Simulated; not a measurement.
Input (PBE0/6-31G*):

Input:
```yaml
crystal:
  periodic: [false, false, false]
  atoms:
    - {symbol: B, position_ang: [0.11956204, 0.20438511, 0.05739984]}
    - {symbol: H, position_ang: [-1.03969664, -0.32502172, 0.16632257]}
    - {symbol: H, position_ang: [-0.18756538, -0.93286924, 0.55573881]}
    - {symbol: H, position_ang: [0.62945182, 0.23596541, -1.00906060]}
basis:
  gaussian:
    orbitals: 6-31G*
hamiltonian:
  xc: {name: PBE0}
magnetization: {spin_polarized: true, initial_magnetization: 2}
```

End of the output:

```
integrals: 0.00 GiB planned
235 factors; integrals over basis functions are off by at most 6.4e-4 eV
mean field: 0.06 GiB planned
mean field evaluation 1: about -718.3857 eV, gradient 8.1e0 eV
mean field evaluation 2: about -718.7260 eV, gradient 4.7e0 eV
mean field evaluation 4: about -718.8843 eV, gradient 1.1e-1 eV
mean field evaluation 8: about -718.8814 eV, gradient 1.2e-3 eV
mean field -718.88138686 eV, -26.4184036918 hartree, gradient 2.7e-5 eV, S^2 2.002421; 0 other end points of the search recorded, 0 dependent functions left out
reference -718.88140319 eV, -26.4184042918 hartree; 5, 3 occupied and 16, 18 virtual orbitals, 235 factors
Total energy: -718.88140319 eV, -26.4184042918 hartree
```
